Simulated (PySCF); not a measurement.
Species: C7H3N3Se.
Numbering: `[N:1]#[C:2][c:3]1[cH:4][cH:5][cH:6][c:7]2[n:8][n:9][se:10][c:11]12` (hydrogens: H12 on C4; H13 on C5; H14 on C6)

Method: PySCF 2.14.0, PBE0-D3(BJ)/def2-SVP geometry optimisation, gas phase; density fitting, grid level 2; the optimiser is geomeTRIC in internal coordinates, started from a GFN2-xTB structure.

Step 0: E = -77087.9819 eV
```
atom  x, y, z in Å  |  force x, y, z in eV/Å
N1      2.8086   -2.3515    0.1301    1.283  -1.211   0.100
C2      1.9729   -1.5696    0.0693   -0.705   0.734  -0.061
C3      0.9312   -0.6173   -0.0059   -0.271   0.055   0.006
C4      1.2086    0.7327   -0.1796   -0.099   0.058  -0.007
C5      0.1832    1.6735   -0.2569    0.084  -0.017   0.003
C6     -1.1377    1.2951   -0.1614   -0.061  -0.234   0.029
C7     -1.4422   -0.0559    0.0143    1.178  -0.399   0.003
N8     -2.6868   -0.5801    0.1240   -0.908   0.705  -0.049
N9     -2.7932   -1.7950    0.2752   -1.225  -0.780   0.139
Se10   -1.1644   -2.7071    0.3253    0.785   0.239  -0.058
C11    -0.4054   -1.0270    0.0935   -0.178  -0.029   0.010
H12     2.2387    1.0486   -0.2553    0.405   0.116  -0.032
H13     0.4368    2.7134   -0.3938    0.093   0.449  -0.056
H14    -1.9412    2.0116   -0.2184   -0.381   0.316  -0.026
```

Step 1: E = -77088.0781 eV
```
atom  x, y, z in Å  |  force x, y, z in eV/Å
N1      2.8441   -2.3709    0.1327    0.025  -0.006   0.004
C2      1.9996   -1.5791    0.0699   -0.017  -0.004  -0.002
C3      0.9409   -0.6215   -0.0062    0.005  -0.012   0.000
C4      1.2150    0.7369   -0.1813    0.069   0.014  -0.003
C5      0.1841    1.6810   -0.2573   -0.007   0.070  -0.009
C6     -1.1412    1.2875   -0.1603    0.008   0.038  -0.004
C7     -1.4306   -0.0708    0.0152   -0.141   0.175  -0.014
N8     -2.7152   -0.5683    0.1237    0.022  -0.056   0.004
N9     -2.8624   -1.7837    0.2765    0.087   0.077  -0.013
Se10   -1.1496   -2.7010    0.3238   -0.021  -0.174   0.022
C11    -0.4026   -1.0349    0.0940   -0.010  -0.041   0.005
H12     2.2569    1.0562   -0.2591   -0.033  -0.010   0.003
H13     0.4335    2.7354   -0.3944   -0.010  -0.028   0.003
H14    -1.9634    2.0044   -0.2165    0.022  -0.043   0.004
```

**Question.** Estimate the geometry and energy of step 2. (The exact step hangs on the optimiser's Hessian estimate; all steps are aligned on step 1, rigid shifts and turns removed.)

**Answer.** E = -77088.0788 eV, largest force 0.081 eV/Å
```
atom  x, y, z in Å  |  force x, y, z in eV/Å
N1      2.8470   -2.3635    0.1332    0.008   0.006   0.002
C2      1.9978   -1.5766    0.0698   -0.015  -0.026   0.001
C3      0.9356   -0.6225   -0.0065    0.007  -0.012   0.003
C4      1.2135    0.7360   -0.1817    0.022   0.026  -0.004
C5      0.1868    1.6856   -0.2581   -0.008  -0.080   0.010
C6     -1.1377    1.2899   -0.1603   -0.066   0.033  -0.002
C7     -1.4343   -0.0671    0.0150    0.056  -0.045   0.003
N8     -2.7156   -0.5702    0.1240   -0.007  -0.039   0.005
N9     -2.8585   -1.7857    0.2764   -0.055   0.047  -0.004
Se10   -1.1510   -2.7117    0.3247    0.025   0.074  -0.010
C11    -0.4082   -1.0382    0.0942    0.048   0.025  -0.004
H12     2.2557    1.0510   -0.2591    0.004  -0.005   0.001
H13     0.4374    2.7389   -0.3950   -0.005  -0.006   0.001
H14    -1.9593    2.0056   -0.2158   -0.013   0.000   0.000
```

The energy changes by -0.0007 eV. The first-order estimate −F·Δx gives -0.0039 eV and the mean of the old and new forces, exact on a quadratic surface, -0.0007 eV. The step makes an angle of 57° with the force vector and moves no atom by more than 0.011 Å.

What follows is the cost of the whole optimisation. On one thread, Intel Xeon Platinum 8488C (x86_64) (shared host), this took 1.8 min and 0.96 GiB of memory at its peak.
